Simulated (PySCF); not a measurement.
**Spinor energies of Sg¹⁰²⁺ (seaborgium, charge +102)**

Start: [He] 2s2. Calculated with PySCF 2.14 in an even-tempered Gaussian basis (16 s from 29 bohr⁻², ratio 2.6; 14 p from 38 bohr⁻², ratio 2.6; 7 d from 39 bohr⁻², ratio 2.8; 4 f from 730 bohr⁻², ratio 2.8): generalised Hartree-Fock with the X2C-1e Hamiltonian and a Gaussian nucleus; spin-orbit coupling (SO) screened by Boettger's factors.

| spinor shell | electrons | ε, screened SO (eV) | weight of nominal j (screened SO) | rms radius, screened SO (bohr) |
| --- | --- | --- | --- | --- |
| 1s1/2 | 2 | -181862.1 | 1.000 | 0.0120 |
| 2s1/2 | 2 | -46704.7 | 1.000 | 0.0475 |

```csv
quantity,screened SO
E (hartree),-17044.01122
M_J,0
⟨J²⟩,0.000
⟨L²⟩,0.000
⟨S²⟩,0.000
```

Breit and QED terms are absent; they matter most for the inner s and p1/2 levels.

Densities and radii are taken from the X2C orbitals without a picture-change correction, which distorts them close to the nucleus.
